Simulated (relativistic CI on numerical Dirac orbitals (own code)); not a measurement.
## Calculated levels, Ac69+

Computed by Dirac-Coulomb-Breit CI, separate exchange-only KLI orbitals for each configuration, QED by a radiative potential, unscaled Slater integrals (own radial code, finite nucleus).

Configurations in the expansion (outside the closed core [Ne]): 3s²3p⁶3d², 3s²3p⁵3d³, 3s3p⁶3d³, 3s²3p⁶3d4s, 3s²3p⁶3d4p, 3s²3p⁶3d4d, 3s²3p⁵3d²4s, 3s²3p⁶3d4f, 3s²3p⁵3d²4p, 3s²3p⁵3d²4d, 3s²3p⁶4s², 3s3p⁶3d²4s, 3s²3p⁶4s4p, 3p⁶3d³4p, 3s3p⁶3d²4p, 3s²3p⁶3d5s, 3s²3p⁶3d5d, 3s²3p⁶3d5g, 3p⁶3d⁴, 3p⁵3d⁵, 3p⁵3d⁴4s, 3p⁶3d³4s, 3p⁵3d³4s², 3s²3p⁶4s4d, 3s²3p⁵4s²4d, 3s²3p⁶4p², 3s²3p⁵4s4p², 3s3p⁶3d4s², 3s3p⁶4s²4p, 3s3p⁶4s²4d. Double excitations out of closed p, d and f shells are left out; levels of such configurations are missing from the list, as are those of other unlisted configurations, and high levels can miss mixing partners. These lack a partner that the ground configuration has and come out too high: 3s²3p⁵3d²4p, 3s²3p⁵3d²4d.

The lowest level is 3s²3p⁶3d² ³F2, with 71 % of that term; Hund's rules for 3s²3p⁶3d² give ³F with J = 2, in agreement.

| No. | Configuration | Term | J | E (eV) | % | Landé g | jj configuration (%) |
| --- | --- | --- | --- | --- | --- | --- | --- |
| 1 | 3s²3p⁶3d² | ³F | 2 | 0.000 | 71 | 0.765 | 3d3/2^2 (100) |
| 2 | 3s²3p⁶3d² | ³P | 0 | 31.791 | 66 |  | 3d3/2^2 (100) |
| 3 | 3s²3p⁶3d² | ³F | 3 | 175.040 | 100 | 1.065 | 3d3/2 3d5/2 (100) |
| 4 | 3s²3p⁶3d² | ³P | 2 | 188.498 | 50 | 1.155 | 3d3/2 3d5/2 (100) |
| 5 | 3s²3p⁶3d² | ¹G | 4 | 192.745 | 75 | 1.043 | 3d3/2 3d5/2 (100) |
| 6 | 3s²3p⁶3d² | ³P | 1 | 195.587 | 100 | 1.484 | 3d3/2 3d5/2 (100) |
| 7 | 3p⁵3d³(2D) | ³D° | 2 | 349.993 | 28 | 1.067 | 3p3/2^3 3d3/2^3 (99) |
| 8 | 3p⁵3d³(4F) | ⁵D° | 1 | 358.441 | 24 | 1.020 | 3p3/2^3 3d3/2^3 (97) |
| 9 | 3s²3p⁶3d² | ³F | 4 | 360.228 | 75 | 1.170 | 3d5/2^2 (100) |
| 10 | 3p⁵3d³(2D) | ³P° | 0 | 362.178 | 49 |  | 3p3/2^3 3d3/2^3 (99) |
| 11 | 3p⁵3d³(2D) | ³F° | 3 | 362.862 | 25 | 1.045 | 3p3/2^3 3d3/2^3 (99) |
| 12 | 3s²3p⁶3d² | ¹D | 2 | 371.963 | 47 | 1.191 | 3d5/2^2 (100) |
| 13 | 3s²3p⁶3d² | ¹S | 0 | 403.504 | 66 |  | 3d5/2^2 (100) |
| 14 | 3p⁵3d³(4F) | ⁵F° | 3 | 512.642 | 38 | 1.249 | 3p3/2^3 3d3/2^2 3d5/2 (99) |
| 15 | 3p⁵3d³(4F) | ⁵G° | 4 | 519.835 | 34 | 1.174 | 3p3/2^3 3d3/2^2 3d5/2 (99) |
| 16 | 3p⁵3d³(4P) | ⁵S° | 2 | 522.089 | 24 | 1.418 | 3p3/2^3 3d3/2^2 3d5/2 (99) |
| 17 | 3p⁵3d³(4F) | ⁵D° | 2 | 526.850 | 41 | 1.168 | 3p3/2^3 3d3/2^2 3d5/2 (98) |
| 18 | 3p⁵3d³(4F) | ⁵D° | 1 | 528.398 | 40 | 0.978 | 3p3/2^3 3d3/2^2 3d5/2 (99) |
| 19 | 3p⁵3d³(2G) | ³H° | 6 | 529.305 | 42 | 1.092 | 3p3/2^3 3d3/2^2 3d5/2 (100) |
| 20 | 3p⁵3d³(2F) | ³G° | 5 | 529.856 | 33 | 1.125 | 3p3/2^3 3d3/2^2 3d5/2 (99) |
| 21 | 3p⁵3d³(4F) | ³G° | 3 | 531.632 | 42 | 1.037 | 3p3/2^3 3d3/2^2 3d5/2 (99) |
| 22 | 3p⁵3d³(4F) | ⁵D° | 0 | 531.724 | 40 |  | 3p3/2^3 3d3/2^2 3d5/2 (98) |
| 23 | 3p⁵3d³(2G) | ³F° | 4 | 532.385 | 28 | 1.049 | 3p3/2^3 3d3/2^2 3d5/2 (99) |
| 24 | 3p⁵3d³(4F) | ³G° | 4 | 540.278 | 36 | 1.078 | 3p3/2^3 3d3/2^2 3d5/2 (99) |
| 25 | 3p⁵3d³(4P) | ³D° | 2 | 542.985 | 33 | 1.198 | 3p3/2^3 3d3/2^2 3d5/2 (99) |
| 26 | 3p⁵3d³(2P) | ³S° | 1 | 544.255 | 32 | 1.625 | 3p3/2^3 3d3/2^2 3d5/2 (99) |
| 27 | 3p⁵3d³(2G) | ³G° | 3 | 544.921 | 26 | 1.118 | 3p3/2^3 3d3/2^2 3d5/2 (98) |
| 28 | 3p⁵3d³(2G) | ¹H° | 5 | 550.112 | 32 | 1.056 | 3p3/2^3 3d3/2^2 3d5/2 (99) |
| 29 | 3p⁵3d³(2D) | ³F° | 4 | 567.645 | 45 | 1.202 | 3p3/2^3 3d3/2^2 3d5/2 (98) |
| 30 | 3p⁵3d³(2D) | ³P° | 2 | 572.907 | 28 | 1.170 | 3p3/2^3 3d3/2^2 3d5/2 (98) |

Energies count from the lowest computed level; ° marks odd parity. Percentages are summed over parent terms; the parents shown are those of the largest component, closed shells are left out there. Filled j subshells are mostly left out of the jj labels.

The mean weight of the leading LS term, summed over parents, in these 30 levels is 46 %, and that of the leading jj configuration (from the same eigenvectors) 99 %, so jj coupling describes them better and the LS labels are nominal.

At this charge energies of transitions that change n are usually good to better than 1 %, and those within a shell (Δn = 0) to a few per cent.

LS names give the leading component of a level, which can be under half, so a name can repeat, a term be missing and a line seem to break the LS rules.

Cost: the run behind this took 2.9 s of wall time on one thread of AMD EPYC 7B13 (Zen 3). The host was shared with other jobs, which can slow a run.
